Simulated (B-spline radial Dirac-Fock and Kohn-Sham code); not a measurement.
## Magnetic form factor of the 4f shell of Lr⁴⁵⁺

System: lawrencium as Lr⁴⁵⁺, configuration 1s2 2s2 2p6 3s2 3p6 3d10 4s2 4p6 4d10 4f12.

Input of the calculation (task.json; shells as n, l, electrons):

```json
{"items": [{
  "Z": 103,
  "q": 45,
  "cfg": [[1, 0, 2], [2, 0, 2], [2, 1, 6], [3, 0, 2], [3, 1, 6], [3, 2, 10], [4, 0, 2], [4, 1, 6], [4, 2, 10], [4, 3, 12]],
  "A": 266,
  "rrms": 5.9465,
  "do": ["scatter"],
  "s": [0.0, 0.05, 0.1, 0.15, 0.2, 0.25, 0.3, 0.35, 0.4, 0.45, 0.5, 0.6, 0.7, 0.8, 0.9, 1.0, 1.1, 1.2, 1.4, 1.6, 1.8, 2.0, 2.5, 3.0, 3.5, 4.0, 5.0, 6.0],
  "pz": [0, 0.1, 0.2, 0.3, 0.4, 0.5, 0.6, 0.8, 1.0, 1.2, 1.4, 1.6, 1.8, 2.0, 2.5, 3.0, 4.0, 5.0, 7.0, 10.0, 15.0, 20.0, 30.0, 40.0, 60.0, 100.0],
  "hv_scatter": [1000, 5000, 8047.8, 10000, 20000, 30000, 100000, 500000]
}]}
```

Launch: `python xray_run.py task.json out`

Level of theory: configuration-average Dirac-Fock orbitals; a radial atomic solver. ⟨j_K⟩ is the integral of the 4f radial density with the spherical Bessel function j_K(4πsr), s = sin θ/λ.

Hund's rules give S = 1, L = 5, J = 6 for 4f12, so g = 1.167, and the dipole approximation is F = ⟨j0⟩ + C₂⟨j2⟩ with C₂ = (2 − g)/g = 0.714.

```csv
s (Å⁻¹),⟨j0⟩,⟨j2⟩,⟨j4⟩,⟨j6⟩,F (dipole)
0,1.0000,0.0000,0.0000,0.0000,1.0000
0.05,0.9984,0.0006,0.0000,0.0000,0.9989
0.1,0.9938,0.0025,0.0000,0.0000,0.9956
0.15,0.9861,0.0056,0.0000,0.0000,0.9900
0.2,0.9754,0.0098,0.0000,0.0000,0.9824
0.25,0.9618,0.0152,0.0001,0.0000,0.9726
0.3,0.9454,0.0216,0.0002,0.0000,0.9608
0.35,0.9264,0.0290,0.0003,0.0000,0.9471
0.4,0.9049,0.0373,0.0006,0.0000,0.9315
0.45,0.8811,0.0463,0.0009,0.0000,0.9142
0.5,0.8553,0.0560,0.0014,0.0000,0.8953
0.6,0.7982,0.0770,0.0027,0.0001,0.8532
0.7,0.7354,0.0992,0.0047,0.0001,0.8063
0.8,0.6687,0.1218,0.0076,0.0003,0.7556
0.9,0.5999,0.1437,0.0114,0.0006,0.7025
1,0.5308,0.1642,0.0162,0.0010,0.6480
1.1,0.4629,0.1825,0.0219,0.0016,0.5932
1.2,0.3974,0.1982,0.0284,0.0025,0.5390
1.4,0.2782,0.2203,0.0436,0.0053,0.4355
1.6,0.1785,0.2295,0.0603,0.0095,0.3424
```

Radial moments of the shell: ⟨r²⟩ = 0.08460, ⟨r⁴⟩ = 0.01156, ⟨r⁶⟩ = 0.002336 in powers of bohr.
